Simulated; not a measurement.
Two members of one family (Same ligands, another metal), computed with an electronic-structure code in the gas phase; def2 core potentials for Au, no spin–orbit coupling. The two geometries come from different levels. Binding counts from free atoms in the multiplicity of their measured ground term, without zero-point energy. Names give formal oxidation states. A dash marks a value that wasn't run or was left out as unsound. The structures are stationary points that may keep the symmetry of their start.

First: Cu(CO)(SMe) (singlet, charge 0, r2SCAN-D4/def2-SVP geometry).

```
atom   x (Å)   y (Å)   z (Å)
 Cu1  -1.349  -0.070   0.447
  C2  -2.681  -1.247   0.256
  O3  -3.513  -2.017   0.117
  S4   0.212   1.352   0.696
  C5   1.605   0.598  -0.238
  H6   1.901  -0.374   0.182
  H7   2.461   1.283  -0.158
  H8   1.363   0.474  -1.304
```

| level | HOMO (eV) | LUMO (eV) | gap (eV) | vertical IE (eV) | vertical triplet (eV) | binding per atom (eV) |
| --- | --- | --- | --- | --- | --- | --- |
| PBE-D4/def2-SVP | -4.81 | -3.08 | 1.73 | – | – | 4.23 |
| PBE-D4/def2-TZVP | -5.08 | -3.28 | 1.79 | 8.05 | 2.86 | 4.15 |
| revPBE-D4/def2-TZVP | -5.01 | -3.19 | 1.82 | – | – | 4.02 |
| r2SCAN-D4/def2-TZVP | -5.25 | -3.17 | 2.09 | 8.02 | 2.84 | 4.04 |
| ωB97M-V/def2-TZVP | -7.97 | -0.32 | 7.65 | – | – | 3.98 |

Metal–donor distances: 1 × C 1.79 Å, 1 × S 2.13 Å.

Second: Au(CO)(SMe) (singlet, charge 0, PBE-D4/def2-SVP geometry).

```csv
atom,x (Å),y (Å),z (Å)
Au1,0.396,-1.228,0.728
C2,1.341,-2.870,0.363
O3,1.911,-3.835,0.102
S4,-0.732,0.703,1.213
C5,-0.719,1.646,-0.369
H6,0.310,1.888,-0.696
H7,-1.257,2.592,-0.167
H8,-1.250,1.104,-1.175
```

**Question.** Estimate how these quantities change from the first to the second (second minus first).

**Answer.** 
```
              level  Δ HOMO (eV)  Δ LUMO (eV)  Δ gap (eV)  Δ vertical IE (eV)  Δ vertical triplet (eV)  Δ binding per atom (eV)
    PBE-D4/def2-SVP        -0.40        -0.02        0.38                   –                        –                    -0.08
   PBE-D4/def2-TZVP        -0.26         0.10        0.36                0.18                     0.18                     0.00
revPBE-D4/def2-TZVP        -0.26         0.10        0.36                   –                        –                    -0.01
r2SCAN-D4/def2-TZVP        -0.25         0.13        0.38                0.17                     0.21                    -0.01
  ωB97M-V/def2-TZVP        -0.29        -0.11        0.18                   –                        –                    -0.01
```

Metal–donor distances: 1 × C 1.93 Å, 1 × S 2.29 Å.

Cost: 23 timed runs behind this (inputs of 8 atoms) took 0.4 to 26 s of wall time each (median 3.2 s), on 2 to 4 threads of AMD EPYC 7R43 or AMD EPYC 9R45. Of these: PBE-D4/def2-SVP single point (2 runs), 0.4 to 1.7 s each on 2 to 4 threads; revPBE-D4/def2-TZVP single point (2 runs), 0.8 to 3.2 s each on 2 to 4 threads; PBE-D4/def2-TZVP single point (6 runs), 0.8 to 6.5 s each on 2 to 4 threads; r2SCAN-D4/def2-TZVP single point (6 runs), 1.4 to 14 s each on 2 to 4 threads; wB97M-V/def2-TZVP single point (3 runs), 3 to 23 s each on 2 to 4 threads; PBE-D4/def2-SVP relaxation, 26 s on 2 threads. The times give a sense of scale, and aren't a controlled comparison. The hosts were shared with other jobs. The program was a development build.
